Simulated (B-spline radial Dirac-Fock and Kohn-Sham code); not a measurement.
# Run log: Mt

ΔSCF core binding energies without Breit or QED terms, calculated with an atomic code on a B-spline grid. Keys: rel is the Hamiltonian (dirac, or spin-free x2c and nr, where L3 and M5 stand for the whole 2p and 3d shells), method is hf or an exchange,correlation pair (spin-unpolarised, also for the hole states), nuc the nuclear model, radius_factor scales its radius, rmax is the box in bohr, h the logarithmic mesh step, order the B-spline order, points the quadrature points per cell, c_factor scales the speed of light, and damp, ndamp, maxit and tol steer the iteration. The run stops when the commutator error falls below 10·tol·max(1, Z/10), or the numerical noise floor, and the energy has settled to about 1e-8 Ha; the virial ratio is −V/T.

Input (task.json):

```json
{"items": [{"Z": 109, "q": 0, "cfg": [[1, 0, 2], [2, 0, 2], [2, 1, 6], [3, 0, 2], [3, 1, 6], [3, 2, 10], [4, 0, 2], [4, 1, 6], [4, 2, 10], [4, 3, 14], [5, 0, 2], [5, 1, 6], [5, 2, 10], [5, 3, 14], [6, 0, 2], [6, 1, 6], [6, 2, 7], [7, 0, 2]], "A": 277, "rrms": 6.0196, "do": "settings", "holes": ["K", "L3", "M5"],
  "settings": [{"rel": "dirac", "method": "hf", "nuc": "fermi", "radius_factor": 1.0, "rmax": 45.0, "h": 0.3, "order": 8, "points": 10, "c_factor": 0.9, "maxit": 60, "damp": 0.5, "ndamp": 3, "tol": 1e-08}]}]}
```

Command: `python xray2_run.py task.json out`

Ground-state iterations:

```
iter   energy (Ha)        error
   1   -46235.14043985  1.15e+01
   2   -46246.11597408  8.37e-01
   3   -46251.67944638  2.28e-01
   4   -46251.81220452  1.01e-01
   5   -46251.82165537  2.06e-02
   6   -46251.82285579  3.76e-03
   7   -46251.82292794  5.37e-04
   8   -46251.82293140  1.16e-04
   9   -46251.82293185  4.22e-05
  10   -46251.82293189  4.60e-06
  11   -46251.82293189  1.15e-06
  12   -46251.82293189  7.28e-08
```

The ground state converged in 12 iterations, with total energy -46251.82293 Ha, virial ratio 1.62021 and highest orbital energy -8.28 eV. ΔSCF binding energies: K (1s) 193526.4 eV, L3 (2p3/2) 25677.9 eV, M5 (3d5/2) 5678.0 eV.
